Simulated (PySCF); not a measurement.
Identify the unknown among the candidates.

All candidates are C3H16Si4.

* Rotational structure: rotational constants A, B, C: 2.467, 0.374, 0.340 GHz [PBE0-D3(BJ)/def2-SVP]
* NMR, other nuclei: isotropic shieldings of nuclei other than C and H, by class: 426 (1 Si), 466 (1 Si), 473 (1 Si), 474 (1 Si) ppm [GIAO KT3/pcSseg-1]
* Dipole: 1.12 D [wB97X-D/def2-SVPD]
* 1H NMR: chemical shifts (computed TMS as zero) by class: 3.76 (2 H), 3.49 (3 H), 3.44 (2 H), 3.37 (2 H), 1.43 (2 H), 1.10 (3 H), 0.68 (2 H) ppm [GIAO KT3/pcSseg-1]
* Triplet: lowest triplet excitation (Tamm–Dancoff): 5.94 eV [TDA wB97X-D/def2-SVPD]
* 13C NMR: chemical shifts (computed TMS as zero) by class: 27.9 (1 C), 21.5 (1 C), 17.0 (1 C) ppm [GIAO KT3/pcSseg-1]
* UV, strongest line: among the 10 lowest singlet transitions: S10 at 7.63 eV (162 nm, f = 0.253) [TDDFT wB97X-D/def2-SVPD]
* Polarisability: 161.0 au [wB97X-D/def2-SVPD]
* Valence photoelectron: vertical ionisation energy: 9.33 eV [ΔSCF wB97X-D/def2-SVPD]
* UV, first state: lowest singlet excitation: 6.64 eV (187 nm, f = 0.100) [TDDFT wB97X-D/def2-SVPD]

Electronic properties: PySCF, gas phase, density fitting. Levels stand in brackets. One conformer (not necessarily the lowest) at the PBE0-D3(BJ)/def2-SVP geometry, without solvent, vibrations or thermal averaging. Each NMR value is the plain mean over a class of atoms that symmetry, rotation or inversion makes alike.

Problem. Which candidate is it?
A. `C[Si@@H](C[SiH3])C([SiH3])[SiH3]`
B. `CC(C)[Si]([SiH3])([SiH3])[SiH3]`
C. `[SiH3]C[SiH2]C[SiH2]C[SiH3]`
D. `CCC[SiH2][SiH2][SiH2][SiH3]`

Solution. D. It is `CCC[SiH2][SiH2][SiH2][SiH3]`. Numbering: `[CH3:1][CH2:2][CH2:3][SiH2:4][SiH2:5][SiH2:6][SiH3:7]`. Its formula, C3H16Si4, gives 0 degrees of unsaturation, so no ring and no π bond. 3 carbons fall into 3 classes; from least to most shielded: chain CH2 carbon [C2] (27.9 ppm), methyl carbon [C1] (21.5 ppm), sp3 carbon bound to silicon [C3] (17.0 ppm). Hydrogen classes from least to most shielded: 2 H on an SiH2 silicon, Si4 (3.76 ppm), 3 H on an SiH3 silicon, Si7 (3.49 ppm), 2 H on an SiH2 silicon, Si6 (3.44 ppm), 2 H on an SiH2 silicon, Si5 (3.37 ppm), 2 H on a chain CH2 carbon, C2 (1.43 ppm), 3 H on a methyl carbon, C1 (1.10 ppm), 2 H on an sp3 carbon bound to silicon, C3 (0.68 ppm). The other shieldings belong to: 426 ppm, SiH2 silicon [Si4]; 466 ppm, SiH3 silicon [Si7]; 473 ppm, SiH2 silicon [Si5]; 474 ppm, SiH2 silicon [Si6]. The first electron is taken from the HOMO, whose largest Löwdin shares are 0.29 on an SiH2 silicon, 0.21 on an SiH2 silicon, 0.16 on an SiH2 silicon and 0.08 on the sp3 carbon bound to silicon. The optimised geometry has point group C1 and is an asymmetric top.

The others, at the same levels:
- `CC(C)[Si]([SiH3])([SiH3])[SiH3]` fails: it has 2 carbon classes against 3; its computed 13C shifts are 23.7 (2 C), 19.0 (1 C) ppm, 1H shifts are 3.52 (9 H), 1.28 (1 H), 1.20 (6 H) ppm and lowest singlet excitation is 6.49 eV (191 nm, f = 0.020) (against 6.64 eV).
- `[SiH3]C[SiH2]C[SiH2]C[SiH3]` fails: it has 2 carbon classes against 3; its computed 13C shifts are -5.6 (1 C), -10.3 (2 C) ppm, 1H shifts are 4.14 (4 H), 3.85 (6 H), -0.03 (2 H), -0.10 (4 H) ppm and lowest singlet excitation is 8.01 eV (155 nm, f = 0.140) (against 6.64 eV).
- `C[Si@@H](C[SiH3])C([SiH3])[SiH3]` fails: its computed 13C shifts are -1.6 (1 C), -11.7 (1 C), -16.8 (1 C) ppm, 1H shifts are 4.34 (1 H), 3.85 (3 H), 3.85 (3 H), 3.83 (3 H), 0.27 (3 H), -0.02 (1 H), -0.10 (1 H), -0.59 (1 H) ppm and lowest singlet excitation is 7.89 eV (157 nm, f = 0.040) (against 6.64 eV).

Each candidate is one conformer, not necessarily the lowest. The conformers computed, where there is a choice (atom-mapped SMILES and torsion angles):
- `[CH3:1][CH2:2][CH2:3][SiH2:4][SiH2:5][SiH2:6][SiH3:7]`: C1–C2–C3–Si4 -179°, C2–C3–Si4–Si5 180°, C3–Si4–Si5–Si6 177°, Si4–Si5–Si6–Si7 57°
- `[CH3:1][CH:2]([CH3:3])[Si:4]([SiH3:5])([SiH3:6])[SiH3:7]`: C1–C2–Si4–Si5 63°
- `[SiH3:1][CH2:2][SiH2:3][CH2:4][SiH2:5][CH2:6][SiH3:7]`: Si1–C2–Si3–C4 58°, C2–Si3–C4–Si5 179°, Si3–C4–Si5–C6 -63°, C4–Si5–C6–Si7 -177°
- `[CH3:1][Si@@H:2]([CH2:3][SiH3:4])[CH:5]([SiH3:6])[SiH3:7]`: C1–Si2–C3–Si4 -55°, C1–Si2–C5–Si6 -47°

Wall times with 23 atoms in the input: KT3/pcSseg-1 NMR shielding (4 runs), 43 s to 1.7 min each; PBE0-D3(BJ)/def2-SVP geometry optimisation, 4.1 min; TDDFT wB97X-D/def2-SVPD (4 runs), 8.2 to 18 min each. They ran on one thread of Arm Neoverse N1 or Intel Xeon 6975P-C. This isn't a like-for-like benchmark. The hosts were shared with other jobs.
